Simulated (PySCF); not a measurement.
Species: C7H10Cl (doublet state).
Z-matrix (Å and degrees, GFN2-xTB geometry), rows numbered from 1:
```
Cl
C   1  1.7005
C   2  1.5099  1  123.54
C   3  1.5338  2  107.54  1  -144.63
C   4  1.5362  3  110.52  2   -63.11
C   5  1.5363  4  113.03  3    32.51
C   2  1.5099  1  123.67  3   115.28
C   7  1.5423  2   85.99  1  -105.49
H   3  1.0896  2  118.88  1   -15.70
H   4  1.0913  3  108.33  2    58.02
H   4  1.0917  3  110.20  2   175.84
H   5  1.0906  4  109.65  3   155.16
H   5  1.0912  4  108.72  3   -88.42
H   6  1.0915  5  109.35  4  -153.90
H   6  1.0910  5  110.39  4    87.52
H   7  1.0895  2  118.90  1    15.91
H   8  1.0877  3  117.45  2   144.46
H   8  1.0874  3  111.65  2   -87.17
```

The hyperfine couplings belong to this conformer and change with its torsions.

Identity: `Cl[C]1[C@@H]2CCC[C@H]1C2` [radical].

Level of theory: UKS B3LYP, pcH-1 on C Cl H, non-relativistic, mean-field spin-orbit, GIAO (PySCF). Geometry: GFN2-xTB; no solvent, vibrations or thermal averaging. The geometry wasn't refined by DFT: couplings that depend on bond lengths, twists or pyramidal angles can differ widely from those at the functional's own minimum. The SCF solution wasn't tested for stability.

(1) Where do the isotropic ENDOR lines of C2, C8, C4/C6, C3/C7, H17, H9/H16, H18, H12, H11/H14 and Cl1 fall at 3351.7 mT, to first order?

(2) Which pairs are centred on the nuclear Larmor frequency, and which on half the coupling?

(3) At what field would the lower line of C2 fall to zero frequency?

Results:

(1) For S = 1/2 in fast tumbling each set of equivalent nuclei gives two lines, ν± = |νn ± a/2| to first order, with νn = g_N μN B/h and μN/h = 7.62259 MHz/T.

| nuclei | isotope | g_N | νn (MHz) | a_iso (MHz) | lower line (MHz) | upper line (MHz) |
| --- | --- | --- | --- | --- | --- | --- |
| C2 | 13C | 1.4048 | 35.89 | 263.76 | 95.99 | 167.77 |
| C8 | 13C | 1.4048 | 35.89 | 57.79 | 7.00 | 64.79 |
| C4/C6 | 13C | 1.4048 | 35.89 | 29.85 | 20.97 | 50.82 |
| C3/C7 | 13C | 1.4048 | 35.89 | -7.57 | 32.11 | 39.68 |
| H17 | 1H | 5.5857 | 142.71 | 46.25 | 119.58 | 165.83 |
| H9/H16 | 1H | 5.5857 | 142.71 | 6.84 | 139.29 | 146.13 |
| H18 | 1H | 5.5857 | 142.71 | -3.97 | 140.72 | 144.69 |
| H12 | 1H | 5.5857 | 142.71 | 2.83 | 141.29 | 144.12 |
| H11/H14 | 1H | 5.5857 | 142.71 | 2.81 | 141.30 | 144.11 |
| Cl1 | 35Cl | 0.5479 | 14.00 | 16.38 | 5.81 | 22.19 |

The rows for 13C, of low natural abundance, apply to labelled samples.

(2) Centred on νn, since |a| < 2νn: C8, C4/C6, C3/C7, H17, H9/H16, H18, H12, H11/H14 and Cl1. Centred on |a|/2 and split by 2νn: C2.

(3) Where νn = |a|/2, that is B = 131.88 MHz/(1.4048 × 7.62259 MHz/T) = 12300 mT, as far as first order holds there.

Couplings of abundant isotopes left out: H10/H15 (-2.5 MHz).

Means are taken over nuclei equivalent by connectivity, which assumes that they swap fast.

Main isotope only: 35Cl (natural samples also hold 24 % 37Cl, magnetic too, which adds its own pattern).

Run time: the PySCF run behind this (18 atoms in its input) took 2 min of wall time on one thread of Arm Neoverse V1, with a peak memory of 0.97 GiB. The host was shared with other jobs, which can slow a run.
